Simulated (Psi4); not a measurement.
ClSn, charge +1, singlet, at a GFN2-xTB geometry (such geometries of metal compounds can be far from the true shape) (core potentials on Sn).

Psi4 was given this input:
```
memory 2 GB

molecule {
1 1
  Sn   -0.00000000   -0.00000000   -0.58286497
  Cl    0.00000000    0.00000000    1.71430873
}

set basis def2-svp

energy('b3lyp5')
print_variables()
```

Q: What is the computed number of basis functions (B3LYP5/def2-SVP run with Psi4)?

A: 44

Q: Predict the total energy from B3LYP5/def2-SVP.

A: -674.0664 Eh

Q: Estimate the nuclear repulsion energy that B3LYP5/def2-SVP returns for this input.

A: 86.1547 Eh
